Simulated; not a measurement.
## Nudged elastic band run: Be18H

Input:

```yaml
crystal:
  lattice:
    - [4.58, 0.0, 0.0]
    - [3.435, 5.949595, 0.0]
    - [0.0, 0.0, 14.58843]
  atoms:
    - { symbol: Be, position: [0.0, 0.0, 0.0685475] }
    - { symbol: Be, position: [0.5, 0.0, 0.0685475] }
    - { symbol: Be, position: [0.0, 0.3333333, 0.0685475] }
    - { symbol: Be, position: [0.5, 0.3333333, 0.0685475] }
    - { symbol: Be, position: [0.0, 0.6666667, 0.0685475] }
    - { symbol: Be, position: [0.5, 0.6666667, 0.0685475] }
    - { symbol: Be, position: [-0.16544085, 0.22248497, 0.19530514] }
    - { symbol: Be, position: [0.32966285, 0.22490083, 0.19455617] }
    - { symbol: Be, position: [-0.16700404, 0.55417195, 0.19040842] }
    - { symbol: Be, position: [0.33657979, 0.55325626, 0.19581188] }
    - { symbol: Be, position: [-0.17059932, 0.89059068, 0.19643742] }
    - { symbol: Be, position: [0.33778355, 0.8862167, 0.19587545] }
    - { symbol: Be, position: [0.00058755, -0.00112303, 0.32268348] }
    - { symbol: Be, position: [0.49534564, 0.0048746, 0.32039983] }
    - { symbol: Be, position: [0.00304712, 0.32882365, 0.32086677] }
    - { symbol: Be, position: [0.50568979, 0.325206, 0.31832277] }
    - { symbol: Be, position: [0.00187048, 0.66768319, 0.32057355] }
    - { symbol: Be, position: [0.49529917, 0.66833817, 0.3206075] }
    - { symbol: H, position: [0.83347419, 0.55491227, 0.37675392] }
basis:
  ecutwfc: 420.0
kpoints:
  mp_grid: { grid: [6, 4, 1] }
hamiltonian:
  xc: pbesol
scf:
  occupations: { method: gaussian, width: 0.1 }
  lower_state_search: "off"
neb:
  images: 5
  f_tol: 0.05
  initial_path: linear
  max_iterations: 8
  constraints: [{ sites: [0, 1, 2, 3, 4, 5] }]
  final_atoms:
    - { symbol: Be, position: [0.0, 0.0, 0.0685475] }
    - { symbol: Be, position: [0.5, 0.0, 0.0685475] }
    - { symbol: Be, position: [0.0, 0.3333333, 0.0685475] }
    - { symbol: Be, position: [0.5, 0.3333333, 0.0685475] }
    - { symbol: Be, position: [0.0, 0.6666667, 0.0685475] }
    - { symbol: Be, position: [0.5, 0.6666667, 0.0685475] }
    - { symbol: Be, position: [-0.16342023, 0.21992295, 0.19581188] }
    - { symbol: Be, position: [0.33299594, 0.22083864, 0.19040842] }
    - { symbol: Be, position: [-0.16221647, 0.55288339, 0.19587545] }
    - { symbol: Be, position: [0.32940066, 0.55725737, 0.19643742] }
    - { symbol: Be, position: [-0.17033717, 0.89156752, 0.19455617] }
    - { symbol: Be, position: [0.33455913, 0.88915166, 0.19530514] }
    - { symbol: Be, position: [0.00568977, -0.00812731, 0.31832277] }
    - { symbol: Be, position: [0.5030471, -0.00450966, 0.32086677] }
    - { symbol: Be, position: [-0.00470085, 0.33500486, 0.3206075] }
    - { symbol: Be, position: [0.50187046, 0.33434988, 0.32057355] }
    - { symbol: Be, position: [-0.00465438, 0.67154129, 0.32039983] }
    - { symbol: Be, position: [0.50058753, 0.66554366, 0.32268348] }
    - { symbol: H, position: [1.33347417, 0.22157896, 0.37675392] }
  order_check: false
```

Command:

```bash
$ dft run input.yaml --threads 1 --pin off --max-ram 3072MiB --backend cpu --events-out ev --progress --plain --runs-dir out
```

Output, in part (warnings, iteration lines):

```
NEB end point (image 0): max|allowed force component| = 2.549e-2 eV/Å (the criterion of neb.relax_end_points is 1.000e-2)
NEB end point (image 6): max|allowed force component| = 2.549e-2 eV/Å (the criterion of neb.relax_end_points is 1.000e-2)
NEB iter   1: max|band force component| = 6.696e0 eV/Å  barrier→ = 1.7839 eV  barrier← = 1.7839 eV  Δτ_max = 0.2000 Å  (49 SCF iters)
NEB iter   2: max|band force component| = 2.654e0 eV/Å  barrier→ = 0.6483 eV  barrier← = 0.6483 eV  Δτ_max = 0.2000 Å  (33 SCF iters)
NEB iter   3: max|band force component| = 1.243e0 eV/Å  barrier→ = 0.2774 eV  barrier← = 0.2774 eV  Δτ_max = 0.1809 Å  (33 SCF iters)
NEB iter   4: max|band force component| = 6.945e-1 eV/Å  barrier→ = 0.2151 eV  barrier← = 0.2151 eV  Δτ_max = 0.0711 Å  (31 SCF iters)
NEB iter   5: max|band force component| = 2.954e-1 eV/Å  barrier→ = 0.1914 eV  barrier← = 0.1914 eV  CI = image 4  Δτ_max = 0.1996 Å  (27 SCF iters)
NEB iter   6: max|band force component| = 1.714e-1 eV/Å  barrier→ = 0.2165 eV  barrier← = 0.2165 eV  CI = image 4  Δτ_max = 0.0310 Å  (30 SCF iters)
NEB iter   7: max|band force component| = 8.266e-2 eV/Å  barrier→ = 0.2162 eV  barrier← = 0.2162 eV  CI = image 4  Δτ_max = 0.0123 Å  (24 SCF iters)
NEB iter   8: max|band force component| = 1.758e-2 eV/Å  barrier→ = 0.2161 eV  barrier← = 0.2161 eV  CI = image 4  Δτ_max = 0.0000 Å  (22 SCF iters)
```

The forces met the threshold. The profile has 2 maxima (images 1, 4) with wells between them (image 3): this band takes more than one step, which may be the mechanism or a detour left from its start path. The order of the stationary point at the top wasn't checked. Limits of this set-up: coarse k mesh, thin slab, slab without dipole correction, odd electron count without spin.

Final band:

```csv
image,path coordinate (Å),energy (eV)
0,0.00,0.000
1,0.50,0.177
2,1.01,0.163
3,1.51,0.086
4,2.01,0.216
5,2.39,0.114
6,2.76,0.000
```

Run time: 8.7 min on 1 CPU thread of a shared host.
